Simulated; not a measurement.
Geometry (Å), basis def2-TZVPD:
```xyz
2

Zn     0.00000     0.00000    -0.74981
Cl     0.00000     0.00000     1.32320
```

Output of a run of the program:

```
Functional definition: BHLYP
integrals: 0.04 GiB planned
689 factors; integrals over basis functions are off by at most 1.1e-3 eV
mean field: 0.30 GiB planned
mean field evaluation 1: about -60927.2451 eV, gradient 5.0e1 eV
mean field evaluation 2: about -60913.2306 eV, gradient 9.0e1 eV
mean field evaluation 4: about -60933.3923 eV, gradient 4.3e0 eV
mean field evaluation 8: about -60933.5087 eV, gradient 1.0e0 eV
mean field evaluation 16: about -60933.5119 eV, gradient 1.1e-4 eV
mean field -60933.51186700 eV, -2239.2652588945 hartree, gradient 2.6e-5 eV, S^2 0.000000; 0 other end points of the search recorded, 0 dependent functions left out
the calculation of the forces begins
reference -60933.51201827 eV, -2239.2652644534 hartree; 23, 23 occupied and 74, 74 virtual orbitals, 689 factors
Total energy: -60933.51201827 eV, -2239.2652644534 hartree
Atom 0 at    -0.000000    -0.000000    -0.749814 Å, force    -0.000000     0.000000     0.226831 eV/Å
Atom 1 at     0.000000     0.000000     1.323201 Å, force    -0.000000     0.000000    -0.226831 eV/Å
Dipole moment:    -0.000000    -0.000000    -1.226153 e Å
```

Task: Write an input that produces this run.

Result: Several could match; the one computed here: 
Input:
```yaml
crystal:
  periodic: [false, false, false]
  atoms:
    - {symbol: Zn, position_ang: [-0.00000000, -0.00000000, -0.74981373]}
    - {symbol: Cl, position_ang: [0.00000000, 0.00000000, 1.32320071]}
basis:
  gaussian:
    orbitals: def2-TZVPD
hamiltonian:
  xc: {name: BHLYP}
total_charge: 1
output: {forces: true}
```
